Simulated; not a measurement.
Reactions of C₃H₃ClO (`C=CC(=O)Cl`).

Program: an electronic-structure code. Geometries: PBE0-D4/def2-TZVP. ΔE: electronic, gas phase. CBS: MP2 limit from def2 TZ/QZ plus the TZ coupled-cluster correction, frozen cores. This one scheme is used for every species, atoms too. Functionals use def2-TZVPP. B3LYP here is the variant with VWN-RPA as its local correlation; programs differ in this. No spin–orbit coupling; open shells (•) take unrestricted orbitals. Spin–orbit coupling would lower the free atoms: a little for C, Cl, O. One conformer a species, not always the lowest.

| reaction | B3LYP-D4 (eV) | LDA (SPW92) (eV) |
| --- | --- | --- |
| `C=CC(=O)Cl` + CH₃OH → `C=CC(=O)OC` + HCl | -0.57 | -0.66 |
| `C=CC(=O)Cl` → 3 C• + Cl• + 3 H• + O• | 35.37 | 41.59 |
| `C=CC(=O)Cl` + CH₄ → `CC(=O)Cl` + `C=C` | 0.20 | 0.23 |
| `C=CC(=O)Cl` + `FC(F)F` → `O=C(Cl)C(F)(F)F` + `C=C` | 0.62 | 0.57 |
| `C=CC(=O)Cl` + NH₃ → `C=CC(N)=O` + HCl | -0.43 | -0.53 |
| `C=CC(=O)Cl` → `CC(Cl)=C=O` | 0.67 | 0.61 |
| `C=CC(=O)Cl` → `ClC1=CCO1` | 1.68 | 1.22 |

**Question.** Give the CCSD(T)/CBS values in the same order. (Best estimate.)

**Answer.** The calculation gave: -0.61, 35.26, 0.15, 0.58, -0.42, 0.70, 1.52 eV.

Largest T1 diagnostic: 0.015, for `C=CC(=O)Cl`.

Wall times of runs on species here: PBE0-D4/def2-TZVP vibrational analysis (13 runs), 1.5 s to 7.9 min each. They ran on 2 to 4 threads of various AMD EPYC, Arm Neoverse and Intel Xeon processors (where recorded), plus one NVIDIA H100 GPU for one of the runs. Some shared hosts and GPUs; development build.
